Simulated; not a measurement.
Harmonic frequencies (cm⁻¹) at PBE0-D4/def2-TZVP from the program: 76, 104, 138, 239, 247, 288, 313, 402, 530, 539, 607, 663, 708, 709, 834, 891, 951, 1388, 2197, 2202, 2704.

Each molecule was computed in one conformer, which needn't be the lowest.

Which molecule is it?
A. `[SiH3]N[AsH2]`
B. `C=CC(O)=S`
C. `F[B]1[SiH2][O][Al]1[SH]`
D. `[BH2][Zn][S][SiH3]`

C.

Wall times of runs on species here: PBE0-D4/def2-TZVP vibrational analysis (4 runs), 1.9 to 3.2 min each. They ran on 2 to 4 threads of various AMD EPYC and Arm Neoverse processors. Shared hosts; development build.
